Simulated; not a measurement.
Reactions of `[CH3][In]([NH2])[CH2]F`.

Program: an electronic-structure code. Geometries: PBE0-D4/def2-TZVP. ΔE: electronic, gas phase. CCSD(T)/CBS is the MP2 limit (def2-TZVPP, def2-QZVPP) plus CCSD(T) − MP2 in def2-TZVPP, frozen cores. This one scheme is used for every species, atoms too. Functionals use def2-TZVPP. No spin–orbit coupling; open shells (•) take unrestricted orbitals. Spin–orbit coupling would lower the free atoms: a little for C, F; strongly for In. Elements past krypton have def2 core potentials. Bonds to Br, Ge, In, Te are less sure, by a few kJ/mol each and by 10 to 20 or more in all where they break to atoms, as the def2 sets lack core-valence functions. Scalar relativity is left out up to krypton. Each species was taken in one conformer, which may not be the lowest.

```json
{"reaction": "`[CH3][In]([NH2])[CH2]F` → `[CH2]F`• + `[CH3][In][NH2]`•", "HF/CBS(def2) (eV)": "1.50", "MP2/CBS(def2) (eV)": "2.85", "ωB97X-V (eV)": "2.70"}
{"reaction": "`[CH3][In]([NH2])[CH2]F` + H₂ → `[CH3][InH][CH2]F` + NH₃", "HF/CBS(def2) (eV)": "-0.23", "MP2/CBS(def2) (eV)": "0.15", "ωB97X-V (eV)": "-0.04"}
{"reaction": "`[CH3][In]([NH2])[CH2]F` → 2 C• + F• + 7 H• + In• + N•", "HF/CBS(def2) (eV)": "29.36", "MP2/CBS(def2) (eV)": "42.41", "ωB97X-V (eV)": "41.98"}
{"reaction": "`[CH3][In]([NH2])[CH2]F` + `OC(O)Br` → `[CH3][In]([NH2])[Br]` + `OC(O)CF`", "HF/CBS(def2) (eV)": "-2.65", "MP2/CBS(def2) (eV)": "-2.33", "ωB97X-V (eV)": "-2.30"}
{"reaction": "`[CH3][In]([NH2])[CH2]F` + `C[N]([SiH3])[GeH3]` → `[CH3][In]([NH2])[GeH3]` + `CN([SiH3])CF`", "HF/CBS(def2) (eV)": "-0.69", "MP2/CBS(def2) (eV)": "-0.66", "ωB97X-V (eV)": "-0.70"}
{"reaction": "`[CH3][In]([NH2])[CH2]F` + NH₃ → `[CH3][In]([NH2])[NH2]` + fluoromethane", "HF/CBS(def2) (eV)": "-0.58", "MP2/CBS(def2) (eV)": "-0.54", "ωB97X-V (eV)": "-0.45"}
{"reaction": "`[CH3][In]([NH2])[CH2]F` + H₂ → `[CH3][In]([CH3])[NH2]` + H–F", "HF/CBS(def2) (eV)": "-1.39", "MP2/CBS(def2) (eV)": "-1.54", "ωB97X-V (eV)": "-1.28"}
{"reaction": "`[CH3][In]([NH2])[CH2]F` + CH₃OH → `C[O][In]([CH3])[NH2]` + fluoromethane", "HF/CBS(def2) (eV)": "-0.79", "MP2/CBS(def2) (eV)": "-0.78", "ωB97X-V (eV)": "-0.70"}
{"reaction": "`[CH3][In]([NH2])[CH2]F` → `C[NH][In]([CH3])[F]`", "HF/CBS(def2) (eV)": "-1.34", "MP2/CBS(def2) (eV)": "-1.37", "ωB97X-V (eV)": "-1.26"}
{"reaction": "`[CH3][In]([NH2])[CH2]F` + H₂Te → `[CH3][In]([NH2])[TeH]` + fluoromethane", "HF/CBS(def2) (eV)": "-1.92", "MP2/CBS(def2) (eV)": "-1.95", "ωB97X-V (eV)": "-1.69"}
```

Give the CCSD(T)/CBS values in the same order. (An estimate is asked.)

Computed: 2.72, 0.06, 41.94, -2.31, -0.67, -0.50, -1.45, -0.75, -1.31, -1.82 eV.

Largest T1 diagnostic: 0.017, for `[CH3][In][NH2]`•.

Wall times of runs on species here (2 to 13 atoms): PBE0-D4/def2-TZVPP single point (21 runs), 0.05 to 20 s each on 2 to 4 threads, plus one NVIDIA H100 GPU for 2 of the runs; CCSD(T)/def2-QZVPP single point (7 runs), 0.15 to 87 s each on 2 threads; MP2/def2-QZVPP single point (14 runs), 5.5 to 84 s each on 2 to 4 threads, plus one NVIDIA H100 GPU for 4 of the runs; PBE0-D4/def2-TZVP vibrational analysis (17 runs), 0.15 s to 9.5 min each on 2 to 4 threads, plus one NVIDIA H100 GPU for 4 of the runs. They ran on various AMD EPYC, Arm Neoverse and Intel Xeon processors (where recorded). Some hosts and some GPUs were shared with other jobs. The program was a development build.
